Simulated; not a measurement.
Consider the formal exchange of groups at the Sn–O bond: `OC[O][SnH3]` + `O=C[SiH2]Cl` → `Cl[SiH2][SnH3]` + `O=COCO`.

Program: an electronic-structure code. Geometries: PBE0-D4/def2-TZVP. ΔE: electronic, gas phase. CCSD(T)/CBS adds triple-zeta CCSD(T) − MP2 to the extrapolated MP2 energy (def2 sets, frozen cores). Functionals use def2-TZVPP. B3LYP here is the variant with VWN-RPA as its local correlation; programs differ in this. def2 core potentials past Kr. For Sn outer-core shells are correlated without core-valence functions, which leaves a few kJ/mol of doubt a bond. Each species was taken in one conformer, which may not be the lowest.

| species | B3LYP-D4 energy (Eh) |
| --- | --- |
| `OC[O][SnH3]` | -406.61152 |
| `O=C[SiH2]Cl` | -864.96536 |
| `Cl[SiH2][SnH3]` | -967.17534 |
| `O=COCO` | -304.43352 |

Work out ΔE.

ΔE = (-967.17534) + (-304.43352) − (-406.61152) − (-864.96536) = -0.03198 Eh = -84.0 kJ/mol. CCSD(T)/CBS gives -77.0 kJ/mol.

Largest T1 diagnostic among the species: 0.015.

From PBE to PBE0 (25 % exact exchange), in def2-TZVPP and without D4, ΔE moves by −3.7 kJ/mol. In def2-TZVPP, CCSD(T) changes the Hartree–Fock value by −3.9 kJ/mol (the triples alone add −1.7 kJ/mol) and MP2 changes it by −4.5 kJ/mol.

Wall-clock times of runs on species here (7 to 10 atoms): PBE0-D4/def2-TZVPP single point (4 runs), 1.6 to 6 s each on 2 to 4 threads; PBE0-D4/def2-TZVP vibrational analysis (3 runs), 84 s to 4.2 min each on 2 threads. They ran on various Arm Neoverse and Intel Xeon processors. The hosts were shared, and the program was a development build.
